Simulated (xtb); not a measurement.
xtb input (GFN2-xTB):

```bash
xtb mol.xyz --gfn 2 --ohess tight --chrg -1 --uhf 0
```
mol.xyz:
```
5

Ge    -0.64874513    -0.41261569    -0.24072655
O      1.02886277    -0.37072835    -0.62109457
Cl    -1.19480945     1.64594644    -0.10742990
H     -0.84485164    -1.01090862     1.14149394
H      1.62615606     0.19427036    -0.13827831
```

Output:

```
           -------------------------------------------------
          |                Calculation Setup                |
           -------------------------------------------------

           -------------------------------------------------
          |                 G F N 2 - x T B                 |
           -------------------------------------------------

        Reference                      10.1021/acs.jctc.8b01176
      * Hamiltonian:
        H0-scaling (s, p, d)           1.850000    2.230000    2.230000
        zeta-weighting                 0.500000
      * Dispersion:
        s8                             2.700000
        a1                             0.520000
        a2                             5.000000
        s9                             5.000000
      * Repulsion:
        kExp                           1.500000    1.000000
        rExp                           1.000000
      * Coulomb:
        alpha                          2.000000
        third order                    shell-resolved
        anisotropic                    true
        a3                             3.000000
        a5                             4.000000
        cn-shift                       1.200000
        cn-exp                         4.000000
        max-rad                        5.000000

          ...................................................
          :                      SETUP                      :
          :.................................................:
          :  # basis functions                  26          :
          :  # atomic orbitals                  24          :
          :  # shells                           10          :
          :  # electrons                        20          :
          :  max. iterations                   250          :
          :  Hamiltonian                  GFN2-xTB          :
          :  restarted?                      false          :
          :  GBSA solvation                  false          :
          :  PC potential                    false          :
          :  electronic temp.          300.0000000     K    :
          :  accuracy                    1.0000000          :
          :  -> integral cutoff          0.2500000E+02      :
          :  -> integral neglect         0.1000000E-07      :
          :  -> SCF convergence          0.1000000E-05 Eh   :
          :  -> wf. convergence          0.1000000E-03 e    :
          :  Broyden damping             0.4000000          :
          :  net charge                         -1          :
          :  unpaired electrons                  0          :
          ...................................................

 iter      E             dE          RMSdq      gap      omega  full diag
   1    -11.8212232 -0.118212E+02  0.886E+00    5.98       0.0  T
   2    -11.8534472 -0.322241E-01  0.904E+00    6.04       1.0  T
   3    -11.8639084 -0.104612E-01  0.646E+00    6.07       1.0  T
   4    -11.8625006  0.140782E-02  0.306E+00    6.09       1.0  T
   5    -11.8664617 -0.396110E-02  0.451E-01    6.09       1.0  T
   6    -11.8665863 -0.124596E-03  0.331E-01    6.08       1.0  T
[...]
 q only:        2.153       6.412      -3.944       5.533       3.573       1.791
  q+dip:        2.066       7.870      -6.219       5.319       3.500       4.154
   full:        2.232       7.855      -5.944       5.384       3.761       3.712

           -------------------------------------------------
          |                Geometry Summary                 |
           -------------------------------------------------

      molecular mass/u    :      126.0957742
   center of mass at/Å    :       -0.5969129       0.1436287      -0.4111048
  moments of inertia/u·Å² :        0.4981482E+02   0.1587364E+03   0.2002802E+03
rotational constants/cm⁻¹ :        0.3384060E+00   0.1061989E+00   0.8417023E-01

 * 1 selected distances

     #   Z          #   Z                                           value/Å
     2   8 O        5   1 H                                       0.9537174 (max)

 * 1 distinct bonds (by element types)

   Z      Z             #   av. dist./Å        max./Å        min./Å
   1 H    8 O           1     0.9537174     0.9537174     0.9537174

           -------------------------------------------------
          |               Frequency Printout                |
           -------------------------------------------------
 projected vibrational frequencies (cm⁻¹)
eigval :       -0.00    -0.00     0.00     0.00     0.00     0.00
eigval :      143.77   218.28   247.88   418.29   421.88   499.38
eigval :      665.65  1180.93  3687.27
 reduced masses (amu)
   1: 51.42   2: 46.15   3: 53.43   4: 55.97   5: 40.20   6: 14.28   7: 22.30   8: 42.54
   9:  9.01  10: 10.95  11: 20.38  12:  3.45  13:  3.85  14:  2.47  15:  1.89
 IR intensities (km·mol⁻¹)
   1:  3.03   2:  5.85   3:  4.83   4:  5.76   5:  8.08   6:  7.29   7: 12.61   8: 27.81
   9: 71.91  10:419.69  11:183.66  12:386.41  13: 59.75  14:******  15:  0.97
 Raman intensities (Ä⁴*amu⁻¹)
   1:  0.00   2:  0.00   3:  0.00   4:  0.00   5:  0.00   6:  0.00   7:  0.00   8:  0.00
   9:  0.00  10:  0.00  11:  0.00  12:  0.00  13:  0.00  14:  0.00  15:  0.00
 output can be read by thermo (or use thermo option).
 writing <g98.out> molden fake output.
 recommended (thermochemical) frequency scaling factor: 1.0
           -------------------------------------------------
          |             Thermodynamic Functions             |
           -------------------------------------------------
Molecule has no symmetry elements
It seems to be the C1 point group
Note: The following floating-point exceptions are signalling: IEEE_UNDERFLOW_FLAG IEEE_DENORMAL
normal termination of xtb

c1  symmetry found (for desy threshold:  0.10E+00) used in thermo

          ...................................................
          :                      SETUP                      :
          :.................................................:
          :  # frequencies                           9      :
          :  # imaginary freq.                       0      :
          :  linear?                             false      :
          :  only rotor calc.                    false      :
          :  symmetry                               c1      :
          :  rotational number                       1      :
          :  scaling factor                  1.0000000      :
          :  rotor cutoff                   50.0000000 cm⁻¹ :
          :  imag. cutoff                  -20.0000000 cm⁻¹ :
          :.................................................:

    mode    ω/cm⁻¹     T·S(HO)/kcal·mol⁻¹    T·S(FR)/kcal·mol⁻¹   T·S(vib)
   ------------------------------------------------------------------------
       1    143.77    -0.82085 ( 98.56%)    -0.74342 (  1.44%)    -0.81973
       2    218.28    -0.58834 ( 99.73%)    -0.61979 (  0.27%)    -0.58842
       3    247.88    -0.52046 ( 99.83%)    -0.58215 (  0.17%)    -0.52056
   ------------------------------------------------------------------------

   temp. (K)  partition function   enthalpy   heat capacity  entropy
                                   cal/mol     cal/K/mol   cal/K/mol   J/K/mol
 298.15  VIB   6.70                 1648.442     10.691      9.307
         ROT  0.961E+05              888.752      2.981     25.782
         INT  0.644E+06             2537.195     13.672     35.089
         TR   0.137E+28             1481.254      4.968     40.391
         TOT                        4018.4485    18.6399    75.4794   315.8056

       T/K    H(0)-H(T)+PV         H(T)/Eh          T*S/Eh         G(T)/Eh
   ------------------------------------------------------------------------
    298.15    0.640381E-02    0.234521E-01    0.358627E-01   -0.124106E-01
   ------------------------------------------------------------------------

         :::::::::::::::::::::::::::::::::::::::::::::::::::::
         ::                  THERMODYNAMIC                  ::
         :::::::::::::::::::::::::::::::::::::::::::::::::::::
         :: total free energy         -11.895485160661 Eh   ::
         ::.................................................::
         :: total energy              -11.883074570927 Eh   ::
         :: zero point energy           0.017048282739 Eh   ::
         :: G(RRHO) w/o ZPVE           -0.029458872473 Eh   ::
         :: G(RRHO) contrib.           -0.012410589734 Eh   ::
         :::::::::::::::::::::::::::::::::::::::::::::::::::::

optimized geometry written to: xtbopt.xyz

           -------------------------------------------------
          | TOTAL ENERGY              -11.883074570927 Eh   |
          | TOTAL ENTHALPY            -11.859622482827 Eh   |
          | TOTAL FREE ENERGY         -11.895485160661 Eh   |
          | GRADIENT NORM               0.000279051295 Eh/α |
          | HOMO-LUMO GAP               5.299647776938 eV   |
           -------------------------------------------------

------------------------------------------------------------------------
------------------------------------------------------------------------
 total:
 SCF:
 ANC optimizer:
 analytical hessian:
```

It need not be the lowest isomer of its formula. Whether it binds its extra electron was not tested at this geometry.
